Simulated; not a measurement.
## Insertion of a multiple bond into an element–hydrogen or element–carbon bond (the π bond opens)

Start structure (C3H9Al, closed shell), relaxed at PBE0-D4/def2-TZVP:

```xyz
13
angstrom
Al -0.7691 -0.7433 0.3399
C 1.0215 -1.3986 0.8164
H -1.5093 -1.3511 -0.9404
H -1.6988 -0.0944 1.4664
C -0.1880 1.0569 -1.3298
C -0.2210 1.6712 -0.1422
H 0.9417 -2.3897 1.2775
H 1.5308 -0.7572 1.5419
H 1.6774 -1.5127 -0.0523
H 0.7007 0.5399 -1.6771
H -1.0324 1.0841 -2.0076
H 0.6403 1.6749 0.5180
H -1.0939 2.2201 0.1892
```

The step: CH₅Al ([CH3][AlH2]) + C₂H₄ (C=C) → C₃H₉Al ([CH3][CH2][CH2][AlH2]); bonds formed: Al1–C5, C2–C6; bonds broken: Al1–C2. Computed with an electronic-structure code (basis: def2-TZVPP and def2-QZVPP); correlated methods freeze the cores. Extrapolation: Hartree–Fock as exp(−7.88 √X), correlation as X^−2.97. Energies below are by CCSD(T) at an estimated basis limit (MP2 extrapolated from triple and quadruple zeta, plus CCSD(T) − MP2 in triple zeta).

**Question.** What are the electronic barrier and the energy of the step, from the start structure to the end structure? (Judge from chemistry; the value comes from the calculation.)

**Answer.** Computed: Barrier 1.172 eV; step energy -0.497 eV (downhill); reverse barrier, their difference, 1.669 eV. Barrier and step energy count from the start structure, the reverse barrier from the end structure.

The saddle point: One imaginary mode of 500i cm⁻¹.
| pair | start (Å) | saddle (Å) | end (Å) |
| --- | --- | --- | --- |
| Al1–C5 | 2.52 | 2.04 | 1.96 |
| C2–C6 | 3.45 | 2.11 | 1.52 |
| Al1–C2 | 1.97 | 2.16 | 3.40 |

Zero-point energy (harmonic, PBE0-D4): ZPE is 2.782 eV at the start and 2.825 eV at the saddle, so the barrier goes from 1.172 to 1.215 eV.

The T1 diagnostic stays at or below 0.015.

Labels in which every atom is bracketed show which atoms are joined, not bond orders.

For scale, one of the runs: CCSD(T)/def2-TZVPP, 261 basis functions, launched by `dft run in.yaml --threads 4 --pin off --events-out ev --progress --plain --max-ram 9574MiB`. The run took 120 s on 4 CPU threads of an Arm Neoverse V2 (shared host), with 6.1 GiB of host memory at its peak.
